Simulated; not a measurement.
Minus the highest occupied eigenvalue as an estimate of the ionisation energy, Fr to Fr19+. The LB94 potential has the -1/r tail that LDA and GGA lack but no energy functional. Calculated with a radial shooting solver on a logarithmic mesh with Libxc functionals: Dirac Kohn-Sham, LB94 model potential, spin-unpolarised, spherical densities, finite nucleus; open shells fill j = l - 1/2 first; Fermi nuclear charge, rms radius 5.6951 fm.

| species | configuration | HOMO | -e(HOMO) (eV) | <r> (bohr) | IE, NIST (eV) | kind |
|---|---|---|---|---|---|---|
| Fr | [Rn] 7s1 | 7s1/2 | 4.954 | 4.78 | 4.073 | exp. |
| Fr+ | [Rn] | 6p3/2 | 21.411 | 2.30 | 22 | semi-emp. |
| Fr2+ | [Hg] 6p5 | 6p3/2 | 31.083 | 2.21 | 34 | semi-emp. |
| Fr3+ | [Hg] 6p4 | 6p3/2 | 41.414 | 2.12 | 39 | theory |
| Fr4+ | [Hg] 6p3 | 6p3/2 | 52.347 | 2.05 | 50 | theory |
| Fr5+ | [Hg] 6p2 | 6p1/2 | 70.639 | 1.81 | 67 | theory |
| Fr6+ | [Hg] 6p1 | 6p1/2 | 83.596 | 1.77 | 80 | theory |
| Fr7+ | [Hg] | 6s1/2 | 112.93 | 1.59 | 106 | theory |
| Fr8+ | [Xe] 4f14 5d10 6s1 | 6s1/2 | 127.94 | 1.55 | 120 | theory |
| Fr9+ | [Xe] 4f14 5d10 | 5d5/2 | 180.65 | 1.01 | 179 | theory |
| Fr10+ | [Xe] 4f14 5d9 | 5d5/2 | 202.50 | 0.997 | 200 | theory |
| Fr11+ | [Xe] 4f14 5d8 | 5d5/2 | 224.92 | 0.981 | 222 | theory |
| Fr12+ | [Xe] 4f14 5d7 | 5d5/2 | 247.90 | 0.965 | 245 | theory |
| Fr13+ | [Xe] 4f14 5d6 | 5d5/2 | 271.42 | 0.951 | 269 | theory |
| Fr14+ | [Xe] 4f14 5d5 | 5d5/2 | 295.46 | 0.937 | 293 | theory |
| Fr15+ | [Xe] 4f14 5d4 | 5d3/2 | 326.74 | 0.904 | 324 | theory |
| Fr16+ | [Xe] 4f14 5d3 | 5d3/2 | 352.26 | 0.891 | 349 | theory |
| Fr17+ | [Xe] 4f14 5d2 | 5d3/2 | 378.29 | 0.880 | 375 | theory |
| Fr18+ | [Xe] 4f14 5d1 | 5d3/2 | 404.83 | 0.868 | 400 | theory |
| Fr19+ | [Xe] 4f14 | 5p3/2 | 516.24 | 0.797 | 530 | theory |

Reference values: NIST Atomic Spectra Database (exp. = measured, semi-emp. = semi-empirical, theory = theoretical value adopted there). Spin polarisation and multiplet splitting are left out.

Beside tabulated values, note that spin-unpolarised runs miss the spin-polarisation part of the exchange energy of open shells.

Cost: 20 timed runs behind this took 0.21 to 5.9 s of wall time each (median 0.24 s), on one thread (processor not recorded).
